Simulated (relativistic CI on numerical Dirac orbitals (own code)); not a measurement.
Slater and spin-orbit integrals, Ts LIII

These numbers are calculated, not measured: Dirac-Coulomb-Breit CI, separate exchange-only KLI orbitals for each configuration, QED by a radiative potential, unscaled Slater integrals (own radial code, finite nucleus).

Slater integrals F^k, G^k are unscaled and averaged over j, outside the closed core [Kr] 4d10; ζ comes from projecting the Hamiltonian with its Breit term on Σ l·s of the shell.

- 4f¹⁴5s²5p³: F^2(5p,5p) = 236800, ζ(5p) = 1.9682e+06 cm⁻¹; <r>(5p) = 0.4301, <r^2>(5p) = 0.2084 (bohr units).
- 4f¹⁴5s²5p²5d: F^2(5p,5p) = 236810, ζ(5p) = 1.9701e+06, F^2(5p,5d) = 225920, G^1(5p,5d) = 273010, G^3(5p,5d) = 175370, ζ(5d) = 188000 cm⁻¹; <r>(5p) = 0.43, <r^2>(5p) = 0.2084, <r>(5d) = 0.4621, <r^2>(5d) = 0.241 (bohr units).
- 4f¹⁴5s5p⁴: F^2(5p,5p) = 236840, G^1(5s,5p) = 288020, ζ(5p) = 1.9633e+06 cm⁻¹; <r>(5s) = 0.3884, <r^2>(5s) = 0.1688, <r>(5p) = 0.43, <r^2>(5p) = 0.2083 (bohr units).

Averages of the first 10 configurations, taken without configuration mixing, which lowers the lowest level and can move excited configurations by several eV; other configurations of the list can lie among them:

| Configuration | Parity | States | Average energy above the lowest level (eV) |
| --- | --- | --- | --- |
| 4f¹⁴5s²5p³ | odd | 20 | 366.2 |
| 4f¹⁴5s²5p²5d | even | 150 | 713.5 |
| 4f¹⁴5s5p⁴ | even | 30 | 738.5 |
| 4f¹⁴5s²5p5d² | odd | 270 | 1063.9 |
| 4f¹⁴5p⁵ | odd | 6 | 1121.2 |
| 4f¹⁴5s²5p²5f | odd | 210 | 978.0 |
| 4f¹⁴5s5p³5d | odd | 400 | 1081.6 |
| 4f¹⁴5s²5p²5g | even | 270 | 1210.4 |
| 4f¹⁴5s²5p5f² | odd | 546 | 1590.5 |
| 4f¹⁴5s5p³5f | even | 560 | 1346.8 |

Time and hardware: the calculation behind this took 0.93 s (wall time) on one thread (processor not recorded).
